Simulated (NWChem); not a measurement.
|  | SMILES | formula | geometry optimised at |
|---|---|---|---|
| A | C=C1CCO1 | C4H6O | B3LYP/6-31G* (spherical d) |
| B | C#CCCO | C4H6O | B3LYP/6-31G* (spherical d) |
| C | [AlH3] | AlH3 | PBE0-D3(BJ)/def2-TZVP |
| D | C1=CCOC1 | C4H6O | B3LYP/6-31G* (spherical d) |

Task: Rank by dipole moment, lowest first, as NWChem gives it at LDA (Slater exchange, VWN5)/def2-TZVP. Flexible species stand in one conformer each, which need not be the lowest.

Result: C (0.00 D), D (1.57 D), B (1.97 D), A (2.22 D)
